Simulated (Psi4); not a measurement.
Someone meant to run HF/3-21G (Psi4) on F₂Ge (SMILES [F][Ge][F]), singlet, at a GFN2-xTB geometry.

The Psi4 input:
```
memory 2 GB

molecule {
0 1
Ge
F  1 1.798356
F  1 1.798356 2 94.547068
symmetry d2h
}

set basis 3-21g

energy('scf')
print_variables()
```

Output, abridged:

```
Molecule: geometry: Molecule is not complete, please use 'update_geometry'
                    once all variables are set.

Traceback (most recent call last):
  File "psi4", line 375, in <module>
  File "<string>", line 24, in <module>
  File "site-packages/psi4/driver/driver.py", line 446, in energy

RuntimeError:
Fatal Error: User specified point group (D2h) is not a subgroup of the highest detected point group (C2v(Z)). If this is because the symmetry increased, try to start the calculation again from the last geometry, after checking any symmetry-dependent input, such as DOCC.
The most recent 5 function calls were:

psi::PsiException::PsiException(std::__cxx11::basic_string<char, std::char_traits<char>, std::allocator<char> >, char const*, int)
psi::Molecule::update_geometry()

Printing out the relevant lines from the Psithon --> Python processed input file:
    F  1 1.798356 2 94.547068
    symmetry d2h
    """)
    core.IO.set_default_namespace("")
    core.set_global_option("BASIS", "3-21g")
--> energy('scf')
    print_variables()

!----------------------------------------------------------------------------------!
!                                                                                  !
! Fatal Error: User specified point group (D2h) is not a subgroup of the highest   !
!     detected point group (C2v(Z)). If this is because the symmetry increased,    !
!     try to start the calculation again from the last geometry, after checking    !
!     any symmetry-dependent input, such as DOCC.                                  !
! The most recent 5 function calls were:                                           !
! psi::PsiException::PsiException(std::__cxx11::basic_string<char,                 !
!     std::char_traits<char>, std::allocator<char> >, char const*, int)            !
! psi::Molecule::update_geometry()                                                 !
!                                                                                  !
!----------------------------------------------------------------------------------!
```

### Question
Diagnose this run.

### Answer
A point group was forced that the molecule lacks. The program stops before any SCF cycle: `Fatal Error: User specified point group (D2h) is not a subgroup of the highest`. Mend: drop the line.
```diff
 F  1 1.798356 2 94.547068
-symmetry d2h
 }
```
The mended run converges to -2263.24657 Eh.
